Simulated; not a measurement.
Lr XLV, configuration [Kr] 4d10 4f13.

Calculated with a radial shooting solver on a logarithmic mesh with Libxc functionals: scalar-relativistic Kohn-Sham, PBEsol, spin-polarised, spherical densities, point nucleus; open shells are filled with parallel spins first (spin-orbit coupling, left out, can overturn this in heavy ions).

Energy parts (eV):
total: -991905.96
kinetic: 1249116.18
electron-nucleus: -2480688.34
Hartree: 253413.13
exchange-correlation: -13746.92

Orbitals (lengths in bohr, moments of r in powers of bohr; r(90%) holds 90 % of the orbital's charge):
| orbital | occ. | eigenvalue (eV) | r(90%) | <r^4> |
|---|---|---|---|---|
| 1s down | 1 | -156023.3 | 0.0214 | 1.032e-07 |
| 1s up | 1 | -156023.3 | 0.0214 | 1.032e-07 |
| 2s up | 1 | -31888.42 | 0.0751 | 0.00001328 |
| 2s down | 1 | -31888.35 | 0.0751 | 0.00001328 |
| 2p up | 3 | -25521.67 | 0.0760 | 0.00001400 |
| 2p down | 3 | -25521.59 | 0.0760 | 0.00001400 |
| 3s up | 1 | -9541.577 | 0.182 | 0.0004645 |
| 3s down | 1 | -9540.076 | 0.182 | 0.0004643 |
| 3p up | 3 | -7816.963 | 0.196 | 0.0006163 |
| 3p down | 3 | -7815.285 | 0.196 | 0.0006160 |
| 3d up | 5 | -6604.534 | 0.185 | 0.0004821 |
| 3d down | 5 | -6603.199 | 0.185 | 0.0004818 |
| 4s up | 1 | -3715.634 | 0.373 | 0.008386 |
| 4s down | 1 | -3713.404 | 0.373 | 0.008391 |
| 4p up | 3 | -3142.719 | 0.409 | 0.01213 |
| 4p down | 3 | -3140.696 | 0.409 | 0.01214 |
| 4d up | 5 | -2673.651 | 0.426 | 0.01395 |
| 4d down | 5 | -2671.657 | 0.426 | 0.01397 |
| 4f up | 7 | -2221.555 | 0.413 | 0.01199 |
| 4f down | 6 | -2219.218 | 0.413 | 0.01201 |

The highest occupied level is 4f down at -2219.2 eV. Spin moment in Bohr magnetons: 1. The density falls to 0.001 e/bohr^3 at r = 0.91 bohr.

Timing: the calculation behind this needed 0.22 s of wall time on one thread (processor not recorded).
